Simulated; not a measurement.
All-electron atom: F2+ in 2s2 2p3 3s2 (not the ground configuration). Calculated with a radial shooting solver on a logarithmic mesh with Libxc functionals: non-relativistic Kohn-Sham, BLYP, spin-unpolarised, spherical densities, point nucleus.

X-ray form factor f0, the Fourier transform of the density (f0(0) = 7):

sin(theta)/lambda (1/angstrom),f0 (electrons)
0.05,6.726
0.1,6.030
0.15,5.185
0.2,4.413
0.25,3.793
0.3,3.303
0.4,2.511
0.5,1.812
0.6,1.209
0.8,0.417
1,0.086
1.25,-0.012
1.5,0.001
2,0.044

Time and hardware: the run behind this took 0.06 s of wall time on one thread of Arm Neoverse N1. The host was shared, so the time is rough.
